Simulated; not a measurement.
Problem. These are the eigenvalues of the occupied orbitals of an atom or ion with whole-number occupations (hartree). Method: scalar-relativistic Kohn-Sham, SCAN, spin-unpolarised, spherical densities, finite nucleus; meta-GGA in the generalised Kohn-Sham scheme; Fermi nuclear charge, rms radius of each element as measured or else 0.836 A^(1/3) + 0.57 fm; computed with a radial shooting solver on a logarithmic mesh with Libxc functionals.

| orbital | eigenvalue |
|---|---|
| 1s | -3728.302 |
| 2s | -684.1505 |
| 2p | -578.5405 |
| 3s | -170.0901 |
| 3p | -140.1811 |
| 3d | -111.8647 |
| 4s | -42.21635 |
| 4p | -32.38539 |
| 4d | -21.67512 |
| 4f | -10.09431 |
| 5s | -9.30340 |
| 5p | -6.40572 |
| 5d | -3.17435 |
| 6s | -2.02764 |
| 6p | -1.36578 |

Which element is it, and in what charge state? The configuration may be excited.

Solution. Z = 87, francium, charge +3: Fr3+ in [Hg] 6p4. The list shows which subshells hold electrons but not how many an open one holds; the 1s level, -3728.3 hartree, gives Z - s = 86.4 by -(Z - s)^2/2, which with screening and relativity narrows Z to a few neighbours, and the depths of the outer levels then fix element, charge and occupations together.

Time and hardware: the calculation behind this took 0.25 s (wall time) on one thread of Intel Xeon Platinum 8259CL. The host was shared with other jobs.
